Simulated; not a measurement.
The numbers below are computed, except where a source is named.
All-electron atom: Pu4+ in [Rn] 5f4. Level of theory: scalar-relativistic Kohn-Sham, BLYP, spin-polarised, spherical densities, finite nucleus; open shells are filled with parallel spins first (spin-orbit coupling, left out, can overturn this in heavy ions); Fermi nuclear charge, rms radius 5.8948 fm (a radial shooting solver on a logarithmic mesh with Libxc functionals).

Normalised radial functions P(r) = r R(r), r in bohr:

r,6s down,6p up,5f up
0.0005353,0.0489,0.0009,0.0000
0.0008312,0.0653,0.0019,0.0000
0.001291,0.0853,0.0038,0.0000
0.001988,0.1071,0.0075,0.0000
0.003087,0.1278,0.0148,0.0000
0.004793,0.1381,0.0288,0.0000
0.007442,0.1223,0.0541,0.0001
0.01146,0.0616,0.0938,0.0002
0.0178,-0.0542,0.1455,0.0012
0.02764,-0.1795,0.1782,0.0052
0.04291,-0.1791,0.1213,0.0209
0.0661,0.0562,-0.0711,0.0712
0.1026,0.2890,-0.2440,0.1990
0.1594,-0.0172,-0.0294,0.4011
0.2474,-0.3999,0.3383,0.4824
0.3811,0.1991,-0.0197,0.1338
0.5918,0.5001,-0.5067,-0.5665
0.9189,-0.5916,0.1963,-0.9705
1.427,-0.9936,0.9250,-0.7696
2.198,-0.3932,0.6042,-0.3490
3.412,-0.0422,0.1232,-0.0780
5.298,-0.0008,0.0055,-0.0056

6s down: eigenvalue -88.018 eV, 5 radial nodes at r = 0.0148, 0.0611, 0.157, 0.345, 0.745 bohr, <r> = 1.38 bohr, 90 % of the charge inside 1.96 bohr. 6p up: eigenvalue -61.356 eV, 4 radial nodes at r = 0.0578, 0.164, 0.377, 0.847 bohr, <r> = 1.66 bohr, 90 % of the charge inside 2.36 bohr. 5f up: eigenvalue -43.896 eV, 1 radial node at r = 0.418 bohr, <r> = 1.22 bohr, 90 % of the charge inside 1.91 bohr.

Cost: the run behind this needed 0.32 s on one thread (processor not recorded).
